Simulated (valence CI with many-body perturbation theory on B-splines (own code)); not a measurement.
The numbers below are computed, except where a source is named.
From CI to CI+MBPT in Hs⁸⁴⁺

Method: configuration interaction combined with many-body perturbation theory (CI+MBPT): six valence electrons over a frozen Dirac-Fock core [Ar], a basis of 7 s, 7 p, 8 d, 6 f, 4 g, 1 h functions for each j, with the one-electron correlation potential Σ1, the two-electron term Σ2, the three-electron term Σ3, Breit, model QED; selected CI, second order for the rest, scaled by the run's own slope (own B-spline code, finite nucleus).

The last digits are not significant, and no measured levels were compared; by estimate large intervals hold to a few tenths of a per cent, small ones and those within an open d or f shell to about a per cent. Among the levels kept, up to 420 cm⁻¹ of a level comes from second order outside the variational space, and about a tenth of that is noise between levels of different J, which matters for small intervals. The list stops below the first excitations out of the core. Only levels of the ground parity were solved; by the run's estimate the other parity begins above the list, which can be wrong where configurations are misplaced.

Each rung adds one term. CI alone is the Dirac-Coulomb CI over the frozen core; QED comes last and gives the full result, which names the levels. Energies are above (3d3/2^4 3d5/2^2) J=4 on the same rung, in Ry.

Levels are named by their leading jj configuration (3d3/2^4 stands for four electrons in 3d with j = 3/2), which in mixed levels can hold well under half, so a name can repeat and another be missing. Letters in brackets count levels of one name in rising energy.

| Level | CI alone | Σ1 | Σ2 | Σ3 | Breit | QED | Full |
| --- | --- | --- | --- | --- | --- | --- | --- |
| (3d3/2^4 3d5/2^2) J=2 | 0.949 | +0.0002 | -0.0353 | -0.0056 | +0.1994 | 0.0000 | 1.108 |
| (3d3/2^4 3d5/2^2) J=0 | 3.342 | +0.0009 | -0.0695 | -0.0057 | +0.4466 | 0.0000 | 3.714 |
| (3d3/2^3 3d5/2^3) J=4 | 30.052 | +0.0664 | +0.1114 | +0.0123 | -0.5120 | +0.0672 | 29.798 |
| (3d3/2^3 3d5/2^3) J=3 [a] | 30.016 | +0.0665 | +0.1021 | +0.0111 | -0.3697 | +0.0671 | 29.893 |
| (3d3/2^3 3d5/2^3) J=6 | 31.197 | +0.0667 | +0.1227 | -0.0079 | -1.0245 | +0.0670 | 30.421 |
| (3d3/2^3 3d5/2^3) J=5 | 31.113 | +0.0666 | +0.1080 | +0.0032 | -0.7964 | +0.0670 | 30.561 |
| (3d3/2^3 3d5/2^3) J=1 | 30.564 | +0.0667 | +0.0800 | +0.0086 | -0.2104 | +0.0669 | 30.576 |
| (3d3/2^3 3d5/2^3) J=2 | 31.891 | +0.0668 | +0.0607 | -0.0045 | -0.4111 | +0.0671 | 31.670 |
| (3d3/2^3 3d5/2^3) J=3 [b] | 32.131 | +0.0669 | +0.0658 | +0.0084 | -0.5356 | +0.0670 | 31.803 |

The middle columns are the shifts that each term adds.

How does the ionisation energy move along the ladder, and which term matters most?

CI alone 12038, + Σ1 12040, + Σ2 12054, + Σ3 12054, + Breit 12045, + QED 12045 eV. The largest step is Σ2, 14 eV. NIST lists 12040 ± 200 eV (theoretical).

Time and hardware: the run behind this took 4.3 min (wall time) on one thread of Intel Xeon at 2.3 GHz. The host was shared with other jobs.
